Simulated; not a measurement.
Relaxation path of WF4(OH) (multiplicity 2). Level of theory: B3LYP (VWN5)/def2-TZVP with def2 ECPs, unrestricted.

```xyz
7

W     -0.0109    -0.3681    -0.0254
F      1.5637    -1.2491    -0.4271
F     -1.1880     0.2506     1.3667
F     -1.6677     0.1852    -1.0144
F     -0.7412    -2.0512    -0.1078
O      0.8210     1.1738     0.0516
H      1.2230     2.0588     0.1565
```
Charge 0, spin multiplicity 2.

Energy above the end point at the optimiser's evaluations (trial steps that it rejected included):

```
evaluation | kcal/mol
        1 | ############################## 22.60
        3 | ################ 11.94
        5 | ################ 11.82
        7 | ############### 11.53
        9 | ############### 11.02
       11 | ############# 10.07
       13 | ########## 7.31
       15 | #### 3.21
       17 | ######## 6.34
       19 |  0.14
       21 |  0.01
       23 |  0.00
```

Distances along the way (Å):

| evaluation | W1–F4 | W1–O6 | W1–F2 |
|---|---|---|---|
| 1 | 2.01 | 1.75 | 1.85 |
| 5 | 1.88 | 1.83 | 1.88 |
| 9 | 1.87 | 1.84 | 1.89 |
| 14 | 1.87 | 1.86 | 1.93 |
| 18 | 1.85 | 1.86 | 1.91 |
| 23 | 1.84 | 1.87 | 1.92 |

Outcome: the intended bonds are there, in a shape that is distorted trigonal bipyramidal, trans F/F; minimum (Cs). Spin–orbit coupling is left out, which matters for heavy atoms. No other multiplicity that converged ends lower. <S²> = 0.75.
